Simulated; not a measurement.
The numbers below are computed, except where a source is named.
The arsenic ion As4+, 29 electrons, occupied as [Ar] 3d9.75 4s1 4f0.25 (fractional occupations, a model configuration).

Code: a radial shooting solver on a logarithmic mesh with Libxc functionals. Model: Dirac Kohn-Sham, B86b exchange with PBE correlation, spin-unpolarised, spherical densities, point nucleus; open shells fill j = l - 1/2 first.

Energy parts (hartree):
| part | energy |
|---|---|
| total | -2256.75967 |
| kinetic | 2307.85646 |
| electron-nucleus | -5388.56621 |
| Hartree | 906.53099 |
| exchange-correlation | -82.58092 |

Orbitals (lengths in bohr, moments of r in powers of bohr; <r^-3> diverges for s and p1/2; r(max) is where P^2 peaks):
| orbital | occ. | eigenvalue (hartree) | r(max) | <r^-3> | <r^2> |
|---|---|---|---|---|---|
| 1s1/2 | 2 | -432.7248 | 0.02973 | - | 0.002786 |
| 2s1/2 | 2 | -56.69389 | 0.1701 | - | 0.04840 |
| 2p1/2 | 2 | -50.87437 | 0.1342 | - | 0.03744 |
| 2p3/2 | 4 | -49.52974 | 0.1372 | 1065 | 0.03891 |
| 3s1/2 | 2 | -9.02245 | 0.5212 | - | 0.4095 |
| 3p1/2 | 2 | -7.06353 | 0.5146 | - | 0.4322 |
| 3p3/2 | 4 | -6.87727 | 0.5230 | 148.8 | 0.4468 |
| 3d3/2 | 4 | -3.51998 | 0.4729 | 17.81 | 0.5382 |
| 3d5/2 | 5.75 | -3.49232 | 0.4756 | 17.28 | 0.5449 |
| 4s1/2 | 1 | -2.17485 | 1.477 | - | 3.081 |
| 4p1/2 | 0 | -1.72192 | 1.639 | - | 3.890 |
| 4p3/2 | 0 | -1.70035 | 1.661 | 17.39 | 3.983 |
| 4d3/2 | 0 | -1.06337 | 2.198 | 1.600 | 7.067 |
| 4d5/2 | 0 | -1.06091 | 2.205 | 1.567 | 7.106 |
| 5s1/2 | 0 | -0.95529 | 3.359 | - | 13.45 |
| 4f5/2 | 0.25 | -0.63033 | 3.210 | 0.05309 | 14.93 |
| 4f7/2 | 0 | -0.63030 | 3.210 | 0.05305 | 14.94 |
| 5f5/2 | 0 | -0.38615 | 6.804 | 0.02868 | 48.76 |
| 5f7/2 | 0 | -0.38613 | 6.805 | 0.02866 | 48.76 |

The highest occupied level is 4f5/2 at -17.152 eV. The configuration is held as typed, so some empty levels lie below it. The density falls to 0.001 e/bohr^3 at r = 3.13 bohr.

Run on one thread of a shared host, so times are rough (Arm Neoverse N1): 0.18 s of CPU time, 0.18 s wall, 15 iterations on 2476 mesh points.
